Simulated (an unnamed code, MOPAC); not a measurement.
Gas-phase reaction in SMILES: C=N (CH3N) → [CH]=N (CH2N) + H atom (the C-H bond breaks). The first-principles rows take the radical HC=NH in its cis form, not the lower trans form, so they lie above the bond energy to the most stable HC=NH; PM6 relaxed the radical from the cis start

Wanted: bond dissociation energy (enthalpy at 298 K), in kcal/mol. Terms: non-relativistic; open shells spin-unrestricted; dispersion terms only where a functional's name holds one; spin-orbit terms left out; LANL2DZ all-electron up to Ne. First-principles rows: single points at B3LYP-D3(BJ) geometries (unnamed code), with unscaled harmonic terms from B3LYP/6-31G* at its own minima. Semi-empirical rows: MOPAC heats of formation at their own minima for 298 K.

| species | coefficient | E at B3LYP/LANL2DZ (unnamed code), Eh | E at wB97M-V/def2-TZVPD (unnamed code), Eh | H(298 K) - E, kcal/mol | heat of formation at PM6 (MOPAC), kcal/mol |
|---|---|---|---|---|---|
| C=N (CH3N) | -1 | -94.60697 | -94.62315 | 27.56 | 27.04 |
| [CH]=N (CH2N) | +1 | -93.93710 | -93.95807 | 18.08 | 48.65 |
| H atom | +1 | -0.49891 | -0.49411 | 1.48 | 52.10 |

 1 Eh = 627.5095 kcal/mol.

Q: Work the quantity out at each level.

A: 
- B3LYP/LANL2DZ: the sum of coefficient times E is 0.17096 Eh, or 107.28 kcal/mol; the thermal terms add -8.00. Result: 99.3 kcal/mol.
- wB97M-V/def2-TZVPD: the sum of coefficient times E is 0.17097 Eh, or 107.29 kcal/mol; the thermal terms add -8.00. Result: 99.3 kcal/mol.
- PM6: the sum of coefficient times heat of formation is 73.71 kcal/mol; it needs no thermal term.
